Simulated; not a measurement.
The numbers below are computed, except where a source is named.
Exchange energies: the exact (Fock) value of the Kohn-Sham orbitals and density-functional approximations, as 100 (|E| - |E exact|)/|E exact|, negative where the magnitude is too small. Species: Rf3+ [Rn] 5f14 7s1; Tc2+ [Kr] 4d5. Code: a radial shooting solver on a logarithmic mesh with Libxc functionals. Model: non-relativistic Kohn-Sham, LDA (Slater exchange, Perdew-Wang correlation), spin-polarised, spherical densities, point nucleus. Every spin shell is full or empty, so the densities are truly spherical. Functionals are evaluated on that one density, not self-consistently.

functional           Rf3+      Tc2+
exact (hartree)  -527.187  -123.965
LDA                 -3.35     -5.18
revPBE              -0.24     -0.28
PW91                +0.06     -0.02
OPTX                +2.23     +1.06
AM05                -3.19     -4.79
B86b                0.00     0.00
G96                 +0.50     +0.33
EV93                -0.55     -0.19
APBE                +0.22     +0.34
SCAN                0.00     +0.20
Tao-Mo              -0.80     -0.77
TASK                -1.62     -2.31
MVS                 +0.04     +0.05

Of two timed runs behind this, the shorter needed 0.2 s of wall time and the longer 0.4 s, on one thread (processor not recorded).
